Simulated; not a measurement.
All-electron atom: the beryllium ion Be3+ in 1s1 (the NIST ground configuration).

All-electron calculation, non-relativistic Kohn-Sham, r2SCAN, spin-polarised, spherical densities, point nucleus; open shells are filled with parallel spins first; meta-GGA in the generalised Kohn-Sham scheme. Program: a radial shooting solver on a logarithmic mesh with Libxc functionals.

Energy parts (eV):
total: -217.695
kinetic: 217.695
electron-nucleus: -435.382
Hartree: 33.960
exchange-correlation: -33.969

Orbitals (lengths in bohr, moments of r in powers of bohr; r(max) is where P^2 peaks; r(90%) holds 90 % of the orbital's charge):
[
 {"orbital": "1s up", "occ.": "1", "eigenvalue (eV)": "-195.2253", "r(90%)": "0.668", "r(max)": "0.2492", "<r^2>": "0.1890"}
]

The highest occupied level is 1s up at -195.23 eV. For comparison, the ionisation energy in NIST's Atomic Spectra Database is 217.72 eV (theoretical). In exact Kohn-Sham theory the highest level is minus the ionisation energy, but local and semilocal functionals leave it too shallow, through self-interaction and a potential that decays too fast; potentials with the right tail come closer. The spin density at the nucleus is 20.49 e/bohr^3 (1s 20.49), a Fermi contact field of 1.07e+03 T. The density falls to 0.001 e/bohr^3 at r = 1.25 bohr. Summed over all electrons, <r^2> = 0.1890 bohr^2, which gives a Langevin (diamagnetic) susceptibility term of -0.15 x 10^-6 cm^3/mol. Virial ratio -V/T = 2.00000.

Timing: the run behind this took 0.03 s (wall time) on one thread (processor not recorded).
